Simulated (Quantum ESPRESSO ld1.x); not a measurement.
Results of a calculation; reference values are marked as such.
Ac II, configuration [Rn] 7s1 6d1 (not the ground configuration). Level of theory: non-relativistic Kohn-Sham, HCTH/120, spin-unpolarised, spherical densities, point nucleus; relativity is left out, which matters for an element this heavy (ld1.x of Quantum ESPRESSO 7.5).

Unscreened Slater integrals over Kohn-Sham orbitals (eV).

integral,value
"F0(7s,7s)",5.4542
"F0(7s,6d)",6.2887
"G2(7s,6d)",1.7150
"F0(7s,6p)",6.7020
"G1(7s,6p)",0.49164
"F0(7s,6s)",6.7894
"G0(7s,6s)",0.28831
"F0(7s,5d)",7.1120
"G2(7s,5d)",0.20039
"F0(6d,6d)",8.3402
"F2(6d,6d)",4.4006
"F4(6d,6d)",2.9252
"F0(6d,6p)",9.6690
"F2(6d,6p)",4.6850
"G1(6d,6p)",5.2850
"G3(6d,6p)",3.3077
"F0(6d,6s)",9.9551
"G2(6d,6s)",3.3973
"F0(6d,5d)",10.771
"F2(6d,5d)",2.3159
"F4(6d,5d)",0.97836
"G0(6d,5d)",0.41097
"G2(6d,5d)",0.53852
"G4(6d,5d)",0.46080
"F0(6p,6p)",12.153
"F2(6p,6p)",6.6709
"F0(6p,6s)",12.824
"G1(6p,6s)",8.7866
"F0(6p,5d)",14.904
"F2(6p,5d)",4.7453
"G1(6p,5d)",1.2850
"G3(6p,5d)",1.2652
"F0(6s,6s)",13.658
"F0(6s,5d)",16.430
"G2(6s,5d)",1.9066
"F0(5d,5d)",25.824
"F2(5d,5d)",13.735
"F4(5d,5d)",9.3512

Derived for the open shells (J is the average intra-shell exchange parameter used in DFT+U). 6d: Racah B = F2/49 - 5 F4/441 = 0.05664 eV, C = 35 F4/441 = 0.2322 eV, C/B = 4.10, F4/F2 = 0.665, J = (F2 + F4)/14 = 0.5233 eV.

Timing: the run behind this took 1.3 s of wall time on one thread (processor not recorded).
